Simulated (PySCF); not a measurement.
Computed data sheet: `Fc1ccc(Cl)cc1`

C₆H₄ClF.
Bonds: F1–C2, C2–C3 (aromatic), C3–C4 (aromatic), C4–C5 (aromatic), C5–Cl6, C5–C7 (aromatic), C7–C8 (aromatic), C2–C8 (aromatic). Hydrogens: H9 on C3; H10 on C4; H11 on C7; H12 on C8.

Structural features include: benzene ring, C–F bond and C–Cl bond.

From PBE0-D3(BJ)/def2-SVP geometry optimisation, gas phase (PySCF):

| Item | Value |
| --- | --- |
| Point group | C2v |
| Rotational constants A, B, C | 5.669, 0.955, 0.818 GHz |

From CAM-B3LYP/def2-SVPD ground state, ΔSCF and vertical TDDFT (core frozen in the response) (PySCF):

| Item | Value |
| --- | --- |
| Dipole moment | 0.22 D |
| HOMO energy | -8.39 eV |
| LUMO energy | 0.11 eV |
| HOMO–LUMO gap | 8.50 eV |
| Lowest singlet excitation | 5.18 eV (239 nm, f = 0.018) |
| Strongest line among the 10 lowest singlet transitions | S4 at 6.94 eV (179 nm, f = 0.644) |
| Lowest triplet excitation (Tamm–Dancoff) | 3.97 eV |
| Static isotropic polarisability | 81.9 au |
| Vertical ionisation energy | 9.16 eV |
| Electronic spatial extent ⟨r²⟩ about the centre of nuclear charge | 1238 bohr² |

**HF/pcSseg-2 ground state and GIAO shieldings, non-relativistic (PySCF)**

| Property | Result |
| --- | --- |
| 13C chemical shifts (computed TMS as zero) by class | 170.6 (C2), 142.0 (C4/C7), 141.9 (C5), 124.6 (C3/C8) ppm |
| 1H chemical shifts (computed TMS as zero) by class | 7.70 (H10/H11), 7.29 (H9/H12) ppm |
| Isotropic shieldings of nuclei other than C and H, by class | 346 (F1), 792 (Cl6) ppm |

Monoisotopic mass from the formula: 129.9986 u.

The vertical singlet–triplet gap S1 − T1 is 1.21 eV (TDDFT singlet less Tamm–Dancoff triplet; S1: HOMO→LUMO, weight 0.78; T1: HOMO→LUMO+1, weight 0.64). The rotational constants make it an asymmetric top with κ = (2B − A − C)/(A − C) = -0.94, nearer the prolate limit (−1). The polarisability is 12.13 Å³ as a volume (1 au = 0.148185 Å³), or 1.24 au for each of the 66 electrons. In wavenumbers S1 is 41800 cm⁻¹ (1 eV = 8065.54 cm⁻¹). With B = h/(8π²I), that is 505.379 GHz u Å² over I, the principal moments of inertia are 89.1, 529.0 and 618.2 u Å² (most abundant isotopes). The dipole matches unit charges of opposite sign 0.05 Å apart (1 e·Å = 4.8032 D). No computed singlet falls in the visible range (750 to 380 nm, 1.65 to 3.26 eV); S1 lies 1.92 eV above its blue end.

Wall-clock times with 12 atoms in the input: PBE0-D3(BJ)/def2-SVP geometry optimisation, 33 s; HF/pcSseg-2 NMR shielding, 37 s; TDDFT CAM-B3LYP/def2-SVPD, 88 s. They ran on one thread (processor not recorded). Each time covers all that its run computed.
